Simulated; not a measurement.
## Molecular dynamics of BF3H2

The input (input.yaml):

```yaml
crystal:
  periodic: [false, false, false]
  atoms:
    - { symbol: B, position_ang: [0.010249, -0.168927, 0.056504] }
    - { symbol: H, position_ang: [0.008408, 0.19646, 1.35483] }
    - { symbol: F, position_ang: [1.158711, 0.130459, -0.553877] }
    - { symbol: F, position_ang: [-1.158115, 0.073679, -0.541184] }
    - { symbol: F, position_ang: [0.051224, -1.728938, 0.556944] }
    - { symbol: H, position_ang: [0.035424, -0.905334, 1.357184] }
basis:
  gaussian: { orbitals: def2-SVP }
hamiltonian:
  xc: pbe
  dispersion: d4
md:
  timestep: 0.5
  n_steps: 200
  ensemble: nve
  temperature: 300.0
  initial_velocities: maxwell_boltzmann
  seed: 4091
```

Command:

```bash
$ dft run input.yaml --threads 1 --pin off --max-ram 2048MiB --backend cpu --events-out ev --progress --plain --runs-dir out
```

It starts at the highest image of a converged band, a first-order saddle point between two minima.

Output, in part (step lines, the closing report, with atoms numbered from 0):

```
md step     0: t =     0.00 fs  T =   300.0 K  F+E_penalty+E_count = -8846.14421508 eV  E_kin = 0.155112 eV  conserved = -8845.98910308 eV  (27 SCF iters)
[... lines left out ...]
Total energy: -8846.28941647 eV, -325.0951398249 hartree
Atom 0 at    -0.006838     0.743786    -0.178368 Å, force    -0.413569     0.705116     0.895656 eV/Å
Atom 1 at     0.078756     1.655093     0.682014 Å, force    -0.487486    -0.633312    -0.581698 eV/Å
Atom 2 at     1.134305     0.294877    -0.636557 Å, force     0.462823    -0.472555    -0.488853 eV/Å
Atom 3 at    -1.150652     0.239928    -0.645121 Å, force     0.442750     0.253970     0.198932 eV/Å
Atom 4 at     0.061121    -2.533892     0.961634 Å, force    -0.805553     2.556793     1.909483 eV/Å
Atom 5 at     0.281129    -3.212903     0.438666 Å, force     0.801035    -2.410012    -1.933520 eV/Å
Dipole moment:     0.096200    -0.240413    -0.117297 e Å
```

The steps, from the saved trajectory:

| time (fs) | T (K) | potential energy less start (eV) | conserved less start (meV/atom) |
| --- | --- | --- | --- |
| 0 | 300 | 0.000 | 0.00 |
| 3 | 156 | 0.075 | 0.09 |
| 6 | 115 | 0.096 | 0.09 |
| 9 | 196 | 0.054 | 0.01 |
| 12 | 210 | 0.047 | 0.11 |
| 15 | 372 | -0.038 | -0.01 |
| 18 | 368 | -0.034 | 0.13 |
| 21 | 574 | -0.142 | -0.12 |
| 24 | 721 | -0.219 | -0.13 |
| 27 | 741 | -0.227 | 0.15 |
| 30 | 992 | -0.359 | -0.24 |
| 33 | 1025 | -0.376 | -0.23 |
| 36 | 799 | -0.257 | 0.22 |
| 39 | 987 | -0.356 | -0.21 |
| 42 | 995 | -0.361 | -0.25 |
| 45 | 857 | -0.287 | 0.14 |
| 48 | 843 | -0.281 | 0.03 |
| 51 | 892 | -0.307 | -0.24 |
| 54 | 717 | -0.215 | 0.11 |
| 57 | 720 | -0.215 | 0.25 |
| 60 | 838 | -0.279 | -0.08 |
| 63 | 838 | -0.279 | -0.07 |
| 66 | 717 | -0.214 | 0.26 |
| 69 | 700 | -0.206 | 0.10 |
| 72 | 820 | -0.270 | -0.24 |
| 75 | 711 | -0.213 | 0.02 |
| 78 | 675 | -0.193 | 0.15 |
| 81 | 754 | -0.236 | -0.26 |
| 84 | 712 | -0.215 | -0.26 |
| 87 | 501 | -0.103 | 0.23 |
| 90 | 688 | -0.201 | -0.15 |
| 93 | 747 | -0.233 | -0.26 |
| 96 | 623 | -0.166 | 0.12 |
| 99 | 604 | -0.156 | 0.17 |

The run went to its last step. The conserved energy stayed within 0.34 meV per atom of its start (net change 0.23 meV per atom), so the integration is sound. The kinetic energy rose, since the run started high on the potential surface and went downhill. It ends in pieces (BF2H + FH), so much of that is their flight and rotation, not heat. A run of 0.1 ps of so small a system gives no equilibrium averages. The orbitals stay closed-shell, which can raise the energy where a bond breaks towards radicals; this wasn't checked here.

Between its relaxed ends the band would form B1–F5, H2–H6 and break B1–H2, F5–H6. These pairs go: B1–F5 1.64 → 3.47 Å, H2–H6 1.10 → 4.88 Å, B1–H2 1.35 → 1.26 Å, F5–H6 1.15 → 0.88 Å. In the last frame they stand as before the step (other bonds may differ from the relaxed reactants and products). It ends as BF2H + FH. Pairs count as bonded within 1.25 times the sum of covalent radii (0.12 Å more for H–H).

Last frame:

```xyz
6
Properties=species:S:1:pos:R:3
B -0.007 0.744 -0.178
H 0.079 1.655 0.682
F 1.134 0.295 -0.637
F -1.151 0.240 -0.645
F 0.061 -2.534 0.962
H 0.281 -3.213 0.439
```

The run took 3.1 min on 1 thread of Arm Neoverse V2 (shared host), peak memory 0.1 GiB.
